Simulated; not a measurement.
Ideal-gas functions of CH$_{5}$BFN (`CNBF`) at 600 K and 1 bar, from a frequency run at PBE0-D4/def2-TZVP.

Molar mass 60.87 g/mol, point group Cs (symmetry number 1), electronic degeneracy 1, moments of inertia 12.087, 130.882, 139.803 u Å². Harmonic wavenumbers (cm⁻¹, unscaled): 172, 219, 277, 500, 665, 905, 999, 1082, 1153, 1154, 1241, 1321, 1458, 1487, 1500, 1586, 2624, 3036, 3089, 3141, 3616.

Use S(trans) = R[1.5 ln M + 2.5 ln T − 1.1517]; rotational temperatures θ = 24.2544 K / I; S(rot) = R[ln(√π/σ · √(T³/θAθBθC)) + 1.5]; for each mode x = 1.438777 ν̃/T, S = R[x/(eˣ − 1) − ln(1 − e⁻ˣ)] and H = RT x/(eˣ − 1); 1 cm⁻¹ = 0.0119627 kJ/mol; R = 8.31446 J/(mol·K).

Question: By hand: the entropy, in J/(mol·K).

Answer: Translation 174.6. Rotation: θ = 2.0067, 0.1853, 0.1735 K, giving 108.4. Vibration, mode by mode: 15.74, 13.76, 11.87, 7.29, 5.26, 3.33, 2.79, 2.39, 2.09, 2.08, 1.77, 1.52, 1.16, 1.10, 1.07, 0.91, 0.11, 0.05, 0.04, 0.04, 0.01, in all 74.4. Electronic 0.0. Sum 357.4 J/(mol·K).

Question: By hand: H − E and G − E in kJ/mol, counted from the electronic energy.

Answer: Zero-point energy ½ × 31225 × 0.0119627 = 186.8; thermal vibration 25.1; translation, rotation and pV give 4 RT = 20.0. H − E = 231.9 kJ/mol, and G − E = 231.9 − 600 × 357.4/1000 = 17.5 kJ/mol.

Vibration gives 21 % of the entropy. The sum counts one conformer and one mirror image; others add a mixing term.

Wall-clock times of runs on this molecule (9 atoms): PBE0-D4/def2-TZVP relaxation, 17 s; PBE0-D4/def2-TZVP vibrational analysis, 1.8 min. They ran on 2 threads of AMD EPYC 7R13. The hosts were shared, so the times are rough. The program was a development build.
